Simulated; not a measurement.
Computed with an electronic-structure code on PBE0-D4/def2-TZVP structures; ΔE is electronic, products minus reactants. CCSD(T)/CBS adds triple-zeta CCSD(T) − MP2 to the extrapolated MP2 energy (def2 sets, frozen cores). DFT in def2-TZVPP. B3LYP here is the variant with VWN-RPA as its local correlation; programs differ in this. HSE06 is defined as in plane-wave codes. One conformer a species, not always the lowest.

`BCCO` → `CBCO`  (isomerisation)

`BCCO`:

Cartesian coordinates in Å:
```
B -0.521 -1.591 -0.375
C 0.344 -0.403 0.120
C -0.216 0.995 -0.047
O 0.726 2.018 0.206
H -1.475 -1.419 -1.081
H -0.212 -2.713 -0.096
H 1.261 -0.498 -0.492
H 0.699 -0.575 1.145
H -1.104 1.121 0.589
H -0.542 1.144 -1.078
H 1.041 1.922 1.109
```

`CBCO`:

Cartesian coordinates in Å:
```
C 1.555 -0.314 -0.256
B 0.040 -0.496 0.048
C -0.942 0.706 0.095
O -2.305 0.458 0.381
H 1.835 -0.924 -1.124
H 1.872 0.715 -0.436
H 2.148 -0.722 0.572
H -0.388 -1.606 0.254
H -0.862 1.237 -0.870
H -0.542 1.432 0.825
H -2.411 -0.487 0.510
```

```
         level  ΔE (kcal/mol)  difference from CCSD(T)/CBS
        PBE-D4          -11.6                         -2.0
       BLYP-D4          -11.0                         -1.4
        B97M-V          -11.7                         -2.1
      B3LYP-D4          -10.6                         -1.0
      HSE06-D4          -10.9                         -1.3
       ωB97M-V          -10.4                         -0.8
        B2PLYP          -10.1                         -0.5
      PBE-QIDH           -9.9                         -0.3
        revPBE          -11.5                         -1.9
          BLYP          -11.2                         -1.6
       r2SCAN0          -10.8                         -1.2
         HSE06          -11.0                         -1.4
     CAM-B3LYP          -10.4                         -0.8
  MP2/def2-SVP           -8.0                          1.6
MP2/def2-TZVPP           -9.2                          0.4
 HF/def2-QZVPP           -8.1                          1.5
   CCSD(T)/CBS           -9.6                            0
```

Problem. What do rigid-rotor, harmonic-oscillator terms from PBE0-D4/def2-TZVP frequencies (298.15 K, 1 bar) make of the CCSD(T)/CBS value? (Estimate.)

Solution. Computed: ΔZPE = -0.3 kcal/mol, ΔH = -9.5 kcal/mol, ΔS = 14 J/(mol·K), ΔG = -10.5 kcal/mol.

Largest T1 diagnostic among the species: 0.010.

In def2-TZVPP, CCSD(T) changes the Hartree–Fock value by −1.2 kcal/mol (the triples alone add −0.1 kcal/mol) and MP2 changes it by −1.1 kcal/mol. From BLYP to BHLYP (50 % exact exchange), in def2-TZVPP and without D4, ΔE moves by +1.3 kcal/mol. Leaving LDA and LC-ωPBE aside and taking each functional with its dispersion term where it has one, the values, not all of them listed here, spread over 2.0 kcal/mol, from B97M-V to ωB97X-V.

CCSD(T)/CBS has its own doubt, a few kJ/mol and more with outer-core shells, so smaller differences from it don't rank the levels.

Wall-clock times of runs on species here (11 atoms): BLYP-D4/def2-TZVPP single point (2 runs), 1.4 to 2.4 s each; LC-wPBE/def2-TZVPP single point (2 runs), 1.6 to 2.9 s each; B3LYP-D4/def2-TZVPP single point (2 runs), 2.6 to 4.9 s each; B97M-V/def2-TZVPP single point (2 runs), 4 to 9.5 s each; PBE0-D4/def2-TZVP relaxation (2 runs), 23 to 55 s each; PBE0-D4/def2-TZVP vibrational analysis (2 runs), 74 s to 2 min each. They ran on 2 threads of Arm Neoverse V2 or Intel Xeon 6975P-C. The hosts were shared, and the program was a development build.
